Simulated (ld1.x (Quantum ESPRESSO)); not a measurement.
# Which change was made? (Am, TM semilocal)

```json
{
 "Element": "Am (Z = 95)",
 "Generator": "ld1.x (Quantum ESPRESSO) 7.5",
 "Type": "norm-conserving Troullier–Martins (semilocal form)",
 "Functional": "PBEsol",
 "Relativity": "scalar-relativistic",
 "Frozen core": "[Xe] 4f14 5d10",
 "Valence charge": "17",
 "Reference configuration": "5f7 6s2 6p6 6d0 7s2 7p0",
 "Partial waves": "6p (bound): rc 2.70 bohr; 6d (bound, empty): rc 2.40 bohr; 5f (bound): rc 1.10 bohr; 6s (bound): rc 1.75 bohr",
 "Local potential": "the s channel",
 "Core correction": "none"
}
```

Occupied shells without a wave of their own: 7s. They enter only through the test configuration that unscreens the potential.

Cutoffs, loose and tight: the cutoffs (Ry, on a coarse ladder) from which the occupation-weighted sum of valence levels, in a spherical-Bessel basis at the reference potential, stays within 10 and 1 mRy of its value at 400 Ry. They do not see the model core or the augmentation charge, which bear on the density cutoff. Test errors are all-electron minus pseudo excitation energies from the reference, over the configurations 5f7 6s2 6p6 6d0 7s1 7p0; 5f7 6s2 6p6 6d0 7s0 7p0; 5f6 6s2 6p6 6d0 7s0 7p0; 5f7 6s2 6p6 6d1 7s0 7p0; 5f5 6s2 6p6 6d0 7s0 7p0; 5f7 6s2 6p5 6d0 7s2 7p0; 5f7 6s2 6p6 6d0.5 7s1.5 7p0; variants that change the core or the reference have their own tests.

The base gives: outcome: generated, misses its reference levels by 0.22 eV; cutoff, loose: 160 Ry; cutoff, tight: 200 Ry; bound ghosts: none; largest test error (meV): -1266.

Q: After one change the result is: outcome: generated; cutoff, loose: 260 Ry; cutoff, tight: over 300 Ry; bound ghosts: none; largest test error (meV): -232. Which change was it?
A. all radii scaled by about 0.79 (s 1.38, p 2.14, d 1.90, f 0.86 bohr)
B. all radii scaled by about 1.04 (s 1.82, p 2.82, d 2.50, f 1.14 bohr)
C. all radii scaled by about 1.37 (s 2.40, p 3.70, d 3.28, f 1.50 bohr)

A: A. The others give: all radii scaled by about 1.04 (s 1.82, p 2.82, d 2.50, f 1.14 bohr) → outcome: generated, misses its reference levels by 0.28 eV; cutoff, loose: 160 Ry; cutoff, tight: 180 Ry; bound ghosts: none; largest test error (meV): -1634 | all radii scaled by about 1.37 (s 2.40, p 3.70, d 3.28, f 1.50 bohr) → outcome: generated, misses its reference levels by 9.69 eV; bound ghosts: not determined; largest test error (meV): +16155.

Time and hardware: 4 timed runs behind this took 5.5 to 9.2 s of wall time each, on one thread (processor not recorded).
